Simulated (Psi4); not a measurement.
C3H3, doublet, geometry from GFN2-xTB, with bond 5-3 at 1.6 times its length.

Input for Psi4:
```
memory 2 GB

molecule mol {
0 2
  C     0.001157    0.010032    0.110390
  C     0.013887    0.120383    1.324638
  C    -0.012957   -0.112321   -1.235932
  H     0.024832    0.215262    2.368646
  H     1.451387   -0.325490   -2.112304
  H    -0.939613   -0.078273   -1.779558
}

set basis def2-svp
set reference uks

energy('b3lyp')
print_variables()
```

Question: What does this run give for the dipole moment, nuclear repulsion energy, <S^2>?

Answer: 
```yaml
dipole_moment: 0.48 D
nuclear_repulsion_energy: 52.1953 Eh
"<S^2>": 0.789
```

These values belong to the state on which the SCF converged, which isn't shown to be the lowest.
